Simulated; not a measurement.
Species: V19+. Configuration: [He] 2s2.

Calculated with a radial shooting solver on a logarithmic mesh with Libxc functionals: scalar-relativistic Kohn-Sham, PBE, spin-polarised, spherical densities, finite nucleus; Fermi nuclear charge, rms radius 3.6002 fm.

Energy parts (eV):
| part | energy |
|---|---|
| total | -17155.353 |
| kinetic | 17382.242 |
| electron-nucleus | -35487.030 |
| Hartree | 1449.755 |
| exchange-correlation | -500.320 |

Orbitals (lengths in bohr, moments of r in powers of bohr):
| orbital | occ. | eigenvalue (eV) | <r^2> | <1/r> |
|---|---|---|---|---|
| 1s | 2 | -6471.885 | 0.005838 | 22.95 |
| 2s | 2 | -1449.881 | 0.08952 | 5.401 |

The highest occupied level is 2s at -1449.9 eV. The density falls to 0.001 e/bohr^3 at r = 0.83 bohr. Summed over all electrons, <r^2> = 0.1907 bohr^2, which gives a Langevin (diamagnetic) susceptibility term of -0.151 x 10^-6 cm^3/mol. The electron density at the nucleus is 1.013e+04 e/bohr^3 (large components only).

Cost: the calculation behind this needed 0.07 s of wall time on one thread (processor not recorded).
